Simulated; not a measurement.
Vertical ionisation energy (eV) of eight boron compounds: PBE beside CAM-B3LYP, computed with an electronic-structure code for isolated molecules in the bases named; differences from unrounded values. The eight are the first of their class met in an unordered collection, after screening for sound electronic states; none was chosen by its value. Functionals give these values as differences of separate SCF runs (ΔSCF), EOM-CCSD as a root; each molecule has one DFT geometry for both levels.

```tsv
molecule	basis	CAM-B3LYP	PBE	difference
B(CCH)(Cl)(Me) (C₃H₄BCl), SMILES C#CB(C)Cl	def2-SVPD	10.73	10.24	-0.49
B(Cl)(F)(NHMe) (CH4BClFN), SMILES CNB(F)Cl	def2-SVPD	10.28	9.84	-0.44
C2H6BNO, SMILES C(=C)B(N)O	def2-SVPD	9.69	9.30	-0.39
B(F)(Cl)2(NH3) (BCl₂FH₃N), SMILES FB(Cl)Cl.N (of its parts, which are bonded in the computed structure), neutral, multiplicity 1	def2-SVPD	10.76	10.15	-0.62
C2H8BN, SMILES NBCC	def2-SVPD	10.65	10.01	-0.64
CH5BO3, SMILES COB(O)O	def2-SVPD	10.91	10.33	-0.58
B(Cl)3(OH2) (BCl3H2O), SMILES ClB(Cl)Cl.O (of its parts, which are bonded in the computed structure), neutral, multiplicity 1	def2-SVPD	10.83	10.06	-0.77
BFBr₂, SMILES FB(Br)Br	def2-SVPD	11.13	10.52	-0.61
```

PBE lies below CAM-B3LYP in 8 and above it in 0 of the eight; the mean signed difference is -0.57 and the largest -0.77 eV.
